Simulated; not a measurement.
Saddle point of C3H16BNSi2, closed shell (C₃H₉B ([CH3][B]([CH3])[CH3]) + Si₂NH₇ ([SiH3][NH][SiH3]) → C₂H₁₂BNSi₂ ([CH3][B]([CH3])[N]([SiH3])[SiH3]) + CH₄; bonds formed: C2–H5; dative contacts that become bonds: B1–N6; bonds broken: B1–C2, H5–N6), PBE0-D4/def2-TZVP structure:

B1  (-0.393, -0.608, -0.028)
C2  (0.998, -1.635, 0.518)
C3  (-0.785, -1.073, -1.500)
C4  (-1.530, -0.708, 1.083)
H5  (0.937, -0.265, 0.307)
N6  (0.383, 0.873, -0.013)
Si7  (0.989, 1.500, -1.524)
Si8  (0.157, 1.907, 1.375)
H9  (1.353, -1.545, 1.549)
H10  (0.386, -2.534, 0.467)
H11  (1.846, -1.785, -0.157)
H12  (0.038, -1.076, -2.222)
H13  (-1.574, -0.432, -1.907)
H14  (-1.187, -2.091, -1.479)
H15  (-2.365, -0.044, 0.839)
H16  (-1.936, -1.724, 1.117)
H17  (-1.208, -0.467, 2.102)
H18  (1.946, 0.530, -2.120)
H19  (-0.096, 1.766, -2.501)
H20  (1.706, 2.771, -1.250)
H21  (1.004, 3.114, 1.202)
H22  (-1.255, 2.334, 1.537)
H23  (0.588, 1.192, 2.605)
(Å)

Energies are electronic, without zero-point energy. Barriers and step energies count from the start structure reached by relaxing down the imaginary mode; all methods use the PBE0-D4 structures, on which another method's saddle can fall below an end. Computed with an electronic-structure code (basis: def2-TZVPP, with def2-QZVPP for the basis limit); correlated methods freeze the cores. B3LYP uses VWN-RPA correlation. Extrapolation: Hartree–Fock as exp(−7.88 √X), correlation as X^−2.97.

```csv
method,barrier (kJ/mol),step energy (kJ/mol)
SPW92,90.3,-60.2
PBE-D4,102.4,-88.5
BLYP-D4,116.6,-104.4
r2SCAN-D4,109.0,-96.3
B97M-V,118.4,-108.5
PBE0-D4,113.5,-89.6
B3LYP-D4,123.8,-106.1
r2SCAN0-D4,117.4,-95.5
BHLYP-D4,?,-110.2
CAM-B3LYP-D4,?,-105.3
wB97X-V,126.5,-95.8
wB97M-V,126.6,-93.6
B2PLYP,122.6,-110.5
PBE-QIDH,120.0,-90.4
RPA on PBE,129.4,-91.9
HF,163.6,-150.7
MP2,?,-87.3
CCSD,136.2,-98.7
CCSD(T),128.8,-92.1
```

Question: Fill in the withheld barriers. (Judge from chemistry; the value comes from the calculation.)

Answer: The calculation gives: MP2 118.3; BHLYP-D4 138.4; CAM-B3LYP-D4 126.4 kJ/mol. Each is the energy of the saddle less that of the start structure, by the same method.

For comparison, the barrier by CCSD(T) at an estimated basis limit (MP2 extrapolated from triple and quadruple zeta, plus CCSD(T) − MP2 in triple zeta) is 126.7 kJ/mol.

T1 diagnostic: at most 0.011.

The step is the kind of exchange with an N–H group that builds nitride films in atomic layer and chemical vapour deposition. Here a small cluster stands in for the surface site.

Labels in which every atom is bracketed show which atoms are joined, not bond orders.

For scale, one of the runs: CCSD(T)/def2-TZVPP, 463 basis functions, launched by `dft run in.yaml --threads 4 --pin off --events-out ev --progress --plain --max-ram 66560MiB --backend cuda --devices 0, --max-vram 37GiB`. Time: 29 s of wall clock on 4 CPU threads of an AMD EPYC 7R13 and a share of one NVIDIA H100; the host was shared. Peak host memory: 1.2 GiB.
